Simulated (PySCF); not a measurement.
Spectra and structures to be paired. Computed, not measured: TDDFT PBE0/def2-SVPD, vertical, gas phase, core orbitals frozen in the response in PySCF 2.14.0, density-fitted response routines. Geometries: GFN2-xTB; one conformer of each isolated species. Triplets are in the Tamm–Dancoff approximation.

A. `[SiH3]CP1C(=C1C)C`
B. `C/C=C\CO`
C. `CC(C)C=O`
D. `CS[SiH2]P([SiH3])[SiH3]`
E. `O=S1(=O)C=C(Cl)C(Cl)=C1`

Lowest singlet levels (six at most, fewer where fewer were computed) with oscillator strengths:

1. 238 nm (f 0.002); 227 nm (f 0.020); 218 nm (f 0.014); 212 nm (f 0.001); 205 nm (f 0.074); 196 nm (f 0.005); T1 4.14 eV
2. 243 nm (f 0.010); 229 nm (f 0.007); 224 nm (f 0.004); 216 nm (f 0.007); 214 nm (f 0.009); 210 nm (f 0.009); T1 4.82 eV
3. 289 nm (f 0.000); 176 nm (f 0.007); 163 nm (f 0.047); 161 nm (f 0.003); 156 nm (f 0.005); 156 nm (f 0.029); T1 3.64 eV
4. 188 nm (f 0.085); 183 nm (f 0.024); 175 nm (f 0.050); 172 nm (f 0.110); 169 nm (f 0.078); 162 nm (f 0.080); T1 4.28 eV
5. 306 nm (f 0.007); 266 nm (f 0.000); 244 nm (f 0.124); 214 nm (f 0.000); 212 nm (f 0.000); 209 nm (f 0.003); T1 2.57 eV

Question: Match each spectrum to its molecule.

Answer: 1 = A, 2 = D, 3 = C, 4 = B, 5 = E.
- A: S1 at 5.20 eV, HOMO→LUMO (86%), HOMO→LUMO+2 (9%); Löwdin shares by element: HOMO carbon 46% or more, phosphorus 40%; LUMO carbon 62% or more, phosphorus 12% (atoms not listed hold the other 26%); HOMO -6.23 and LUMO 0.29 eV.
- B: S1 at 6.60 eV, HOMO→LUMO (49%), HOMO→LUMO+1 (29%), HOMO-1→LUMO (17%); Löwdin shares by element: HOMO carbon 77% (atoms not listed hold the other 23%); LUMO carbon 64% or more, oxygen 7% (atoms not listed hold the other 29%); HOMO -7.16 and LUMO 0.23 eV.
- C: S1 at 4.29 eV, HOMO→LUMO (98%); S1 has the pattern of n→π* at C=O; HOMO -7.38 and LUMO -0.73 eV.
- D: S1 at 5.10 eV, HOMO→LUMO (92%); Löwdin shares by element: HOMO sulfur 58%, phosphorus 13%, silicon 9% or more, carbon 9%; LUMO silicon 37% or more, sulfur 18%, phosphorus 14% (atoms not listed hold the other 31%); HOMO -6.81 and LUMO -0.45 eV.
- E: S1 at 4.06 eV, HOMO→LUMO (98%); Löwdin shares by element: HOMO carbon 66% (atoms not listed hold the other 34%); LUMO carbon 70% (atoms not listed hold the other 30%); HOMO -7.99 and LUMO -3.01 eV; point group C2v, 3 of its 6 listed states under f = 0.0005.
A and D have S1 within 0.10 eV of each other; their strongest listed levels stand at 6.04 eV (f 0.074) and 5.10 eV (f 0.010).

Run times: 5 timed runs behind this (TDDFT PBE0/def2-SVPD; inputs of 11 to 18 atoms) took 14 s to 1.9 min of wall time each (median 28 s), on one thread of Intel Xeon 6975P-C or Intel Xeon Platinum 8259CL (where recorded). Some hosts were shared with other jobs.
